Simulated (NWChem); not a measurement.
```json
[
 {"": "A", "SMILES": "C(SC=O)C#C", "formula": "C4H4OS", "geometry optimised at": "PBE0/def2-SVP"},
 {"": "B", "SMILES": "[SiH3]/C=C/[SiH3]", "formula": "C2H8Si2", "geometry optimised at": "PBE0/def2-SVP"},
 {"": "C", "SMILES": "[BeH][CH3]", "formula": "CH4Be", "geometry optimised at": "PBE-D3(BJ)/def2-SVP"},
 {"": "D", "SMILES": "[OH][AlH][AsH2]", "formula": "AlAsH4O", "geometry optimised at": "PBE0/def2-SVP"}
]
```

Rank by dipole moment, lowest first, as NWChem gives it at PBE0/STO-3G. Flexible species stand in one conformer each, which need not be the lowest.

B (0.00 D), C (0.77 D), A (2.07 D), D (2.45 D)
